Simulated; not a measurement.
Effect of the nuclear size on neutral astatine, [Hg] 6p5. Method: Dirac Kohn-Sham, exchange-only LDA, spin-unpolarised, spherical densities, finite nucleus; open shells fill j = l - 1/2 first; Fermi nuclear charge, rms radius 5.5391 fm; computed with a radial shooting solver on a logarithmic mesh with Libxc functionals. The rms radius is varied about that value; shifts are against it.

[
 {"rms radius (fm)": "4.8356", "total energy shift (eV)": "-41.8", "density at nucleus (e/bohr^3)": "3.719e+06", "1s1/2 shift (meV)": "-16500", "2s1/2 shift (meV)": "-2590", "6s1/2 shift (meV)": "-4.81", "6p1/2 shift (meV)": "0.170", "6p3/2 shift (meV)": "0.341", "7s1/2 (empty) shift (meV)": "-0.266"},
 {"rms radius (fm)": "5.0461", "total energy shift (eV)": "-29.6", "density at nucleus (e/bohr^3)": "3.645e+06", "1s1/2 shift (meV)": "-11700", "2s1/2 shift (meV)": "-1830", "6s1/2 shift (meV)": "-3.41", "6p1/2 shift (meV)": "0.120", "6p3/2 shift (meV)": "0.242", "7s1/2 (empty) shift (meV)": "-0.188"},
 {"rms radius (fm)": "5.5391", "total energy shift (eV)": "0", "density at nucleus (e/bohr^3)": "3.489e+06", "1s1/2 shift (meV)": "0.000", "2s1/2 shift (meV)": "0.000", "6s1/2 shift (meV)": "0.000", "6p1/2 shift (meV)": "0.000", "6p3/2 shift (meV)": "0.000", "7s1/2 (empty) shift (meV)": "0.000"},
 {"rms radius (fm)": "5.7884", "total energy shift (eV)": "15.5", "density at nucleus (e/bohr^3)": "3.417e+06", "1s1/2 shift (meV)": "6140", "2s1/2 shift (meV)": "961", "6s1/2 shift (meV)": "1.79", "6p1/2 shift (meV)": "-0.063", "6p3/2 shift (meV)": "-0.127", "7s1/2 (empty) shift (meV)": "0.099"},
 {"rms radius (fm)": "6.4697", "total energy shift (eV)": "59.8", "density at nucleus (e/bohr^3)": "3.242e+06", "1s1/2 shift (meV)": "23600", "2s1/2 shift (meV)": "3700", "6s1/2 shift (meV)": "6.87", "6p1/2 shift (meV)": "-0.241", "6p3/2 shift (meV)": "-0.488", "7s1/2 (empty) shift (meV)": "0.380"}
]

Slopes of the eigenvalues against <r^2> in GHz/fm^2, as finite differences over the two radii next to the reference (eigenvalue slopes, not the field-shift constants of lines): 1s1/2 537000, 2s1/2 84000, 6s1/2 156, 6p1/2 -5.49, 6p3/2 -11.1, 7s1/2 (empty) 8.63.

Run times: 5 timed runs behind this took 0.16 s of wall time each, on one thread (processor not recorded).
